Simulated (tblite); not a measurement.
Compound: C8H15P.
Atom-mapped SMILES: `[CH3:1][CH2:2][C@@H:3]1[C@@H:4]([CH3:5])[P:6]1[CH:7]1[CH2:8][CH2:9]1` (hydrogens: H10, H11, H12 on C1; H13, H14 on C2; H15 on C3; H16 on C4; H17, H18, H19 on C5; H20 on C7; H21, H22 on C8; H23, H24 on C9)

Computed with GFN2-xTB (tblite), gas phase: L-BFGS steps from a force-field or distance-geometry start until the largest atomic force falls under 0.01 eV/Å.

The end geometry, which sets the zero of energy:
```
atom  x, y, z in Å
C1     -3.0811   -0.4057    1.4868
C2     -1.7856   -1.1986    1.3352
C3     -0.7192   -0.3567    0.6735
C4     -0.7295   -0.2001   -0.8216
C5     -0.6011    1.1562   -1.4655
P6      0.7198   -1.1728   -0.1706
C7      1.9865    0.1626    0.0160
C8      3.4302   -0.2419   -0.0885
C9      2.8029    0.5499   -1.1857
H10    -3.8519   -1.0171    1.9499
H11    -2.9170    0.4722    2.1082
H12    -3.4394   -0.0742    0.5146
H13    -1.9694   -2.0915    0.7330
H14    -1.4390   -1.5264    2.3186
H15    -0.4693    0.5403    1.2355
H16    -1.4463   -0.8420   -1.3304
H17    -0.2428    1.0657   -2.4896
H18    -1.5759    1.6443   -1.4881
H19     0.0880    1.7916   -0.9161
H20     1.7543    0.9410    0.7357
H21     3.6511   -1.2823   -0.2787
H22     4.1456    0.2438    0.5585
H23     3.0803    1.5871   -1.3046
H24     2.5971    0.0457   -2.1188
```

Problem. These geometries come from the run, each turned onto the end geometry. Order them by energy, lowest first.
A.
```
atom  x, y, z in Å
C1     -3.0610   -0.4281    1.5350
C2     -1.7706   -1.1732    1.3054
C3     -0.7369   -0.3112    0.6472
C4     -0.7291   -0.1806   -0.8593
C5     -0.5783    1.1397   -1.4904
P6      0.6782   -1.1321   -0.1827
C7      1.9638    0.1709    0.0230
C8      3.4038   -0.2735   -0.0797
C9      2.7885    0.5451   -1.1745
H10    -3.8037   -1.0674    2.0441
H11    -2.9127    0.4623    2.1528
H12    -3.5033   -0.1011    0.5852
H13    -1.9797   -2.0798    0.7390
H14    -1.3713   -1.5074    2.2830
H15    -0.5070    0.5683    1.2487
H16    -1.4281   -0.7987   -1.4026
H17    -0.0872    1.0463   -2.4692
H18    -1.5669    1.5768   -1.6667
H19    -0.0074    1.8566   -0.8871
H20     1.7644    0.9380    0.7709
H21     3.6208   -1.3094   -0.2987
H22     4.1241    0.1999    0.5659
H23     3.1011    1.5907   -1.2533
H24     2.5868    0.0590   -2.1287
```
B.
```
atom  x, y, z in Å
C1     -3.0750   -0.4244    1.5366
C2     -1.7687   -1.1807    1.3170
C3     -0.7395   -0.3122    0.6454
C4     -0.7316   -0.1823   -0.8512
C5     -0.5762    1.1580   -1.5012
P6      0.6887   -1.1413   -0.1803
C7      1.9669    0.1702    0.0236
C8      3.4002   -0.2718   -0.0840
C9      2.7924    0.5502   -1.1743
H10    -3.7988   -1.0638    2.0410
H11    -2.9120    0.4602    2.1516
H12    -3.5011   -0.1024    0.5881
H13    -1.9781   -2.0800    0.7355
H14    -1.3733   -1.5063    2.2794
H15    -0.5068    0.5690    1.2447
H16    -1.4317   -0.8028   -1.4015
H17    -0.0882    1.0478   -2.4662
H18    -1.5657    1.5771   -1.6664
H19    -0.0087    1.8523   -0.8888
H20     1.7642    0.9371    0.7685
H21     3.6198   -1.3093   -0.2976
H22     4.1250    0.2001    0.5667
H23     3.0992    1.5849   -1.2550
H24     2.5871    0.0615   -2.1243
```
C.
```
atom  x, y, z in Å
C1     -3.0814   -0.4224    1.5391
C2     -1.7783   -1.1846    1.3248
C3     -0.7433   -0.3206    0.6468
C4     -0.7347   -0.1763   -0.8476
C5     -0.5782    1.1680   -1.5077
P6      0.7029   -1.1557   -0.1739
C7      1.9719    0.1679    0.0232
C8      3.4046   -0.2683   -0.0878
C9      2.7960    0.5522   -1.1728
H10    -3.7991   -1.0618    2.0402
H11    -2.9113    0.4588    2.1514
H12    -3.4994   -0.1037    0.5884
H13    -1.9730   -2.0792    0.7290
H14    -1.3746   -1.5084    2.2853
H15    -0.5057    0.5695    1.2317
H16    -1.4365   -0.8094   -1.3928
H17    -0.0857    1.0534   -2.4694
H18    -1.5691    1.5849   -1.6688
H19    -0.0058    1.8507   -0.8894
H20     1.7628    0.9352    0.7627
H21     3.6157   -1.3077   -0.2953
H22     4.1247    0.1983    0.5659
H23     3.0985    1.5826   -1.2606
H24     2.5874    0.0677   -2.1152
```
D.
```
atom  x, y, z in Å
C1     -3.0882   -0.4121    1.5147
C2     -1.7906   -1.1945    1.3322
C3     -0.7328   -0.3441    0.6659
C4     -0.7337   -0.1987   -0.8289
C5     -0.5902    1.1522   -1.4794
P6      0.7139   -1.1662   -0.1679
C7      1.9852    0.1671    0.0069
C8      3.4260   -0.2499   -0.0931
C9      2.8128    0.5587   -1.1860
H10    -3.8408   -1.0301    1.9978
H11    -2.9196    0.4678    2.1318
H12    -3.4754   -0.0864    0.5522
H13    -1.9805   -2.0811    0.7224
H14    -1.4297   -1.5343    2.3065
H15    -0.4925    0.5588    1.2229
H16    -1.4490   -0.8410   -1.3375
H17    -0.1597    1.0590   -2.4751
H18    -1.5701    1.6206   -1.5717
H19     0.0480    1.8058   -0.8915
H20     1.7591    0.9442    0.7298
H21     3.6392   -1.2902   -0.2923
H22     4.1408    0.2207    0.5648
H23     3.1020    1.5948   -1.2885
H24     2.6141    0.0701   -2.1285
```
E.
```
atom  x, y, z in Å
C1     -3.0838   -0.4254    1.5411
C2     -1.7794   -1.1888    1.3288
C3     -0.7404   -0.3300    0.6480
C4     -0.7324   -0.1829   -0.8480
C5     -0.5826    1.1654   -1.5068
P6      0.7013   -1.1593   -0.1712
C7      1.9780    0.1623    0.0246
C8      3.4141   -0.2655   -0.0860
C9      2.8006    0.5563   -1.1707
H10    -3.8139   -1.0565    2.0434
H11    -2.9122    0.4585    2.1529
H12    -3.4978   -0.1057    0.5872
H13    -1.9670   -2.0782    0.7226
H14    -1.3898   -1.5177    2.2958
H15    -0.4997    0.5714    1.2044
H16    -1.4423   -0.8228   -1.3664
H17    -0.0876    1.0704   -2.4718
H18    -1.5661    1.6052   -1.6740
H19    -0.0015    1.8487   -0.8937
H20     1.7575    0.9337    0.7545
H21     3.6116   -1.3081   -0.2929
H22     4.1370    0.1976    0.5699
H23     3.0991    1.5905   -1.2718
H24     2.5854    0.0719   -2.1126
```

Solution. D (0.003 eV), E (0.008 eV), C (0.021 eV), B (0.045 eV), A (0.109 eV).

In the order of the answer:

| step | E above end (eV) | largest force (eV/Å) | rms force component (eV/Å) | rms distance from end (Å) | rms bond change (Å) | bond most changed (Å) |
| --- | --- | --- | --- | --- | --- | --- |
| 29 | 0.003 | 0.05 | 0.011 | 0.035 | 0.001 | C3–P6 +0.004 |
| 8 | 0.008 | 0.07 | 0.018 | 0.071 | 0.001 | C3–P6 -0.003 |
| 3 | 0.021 | 0.19 | 0.060 | 0.074 | 0.002 | P6–C7 -0.006 |
| 1 | 0.045 | 0.56 | 0.120 | 0.076 | 0.006 | C4–P6 -0.023 |
| 0 | 0.109 | 1.49 | 0.319 | 0.078 | 0.014 | C4–C5 -0.036 |

The cost below is that of the whole relaxation. Hardware: an Arm Neoverse V1 with one thread, no GPU (shared host). Cost: 0.42 s of wall time.
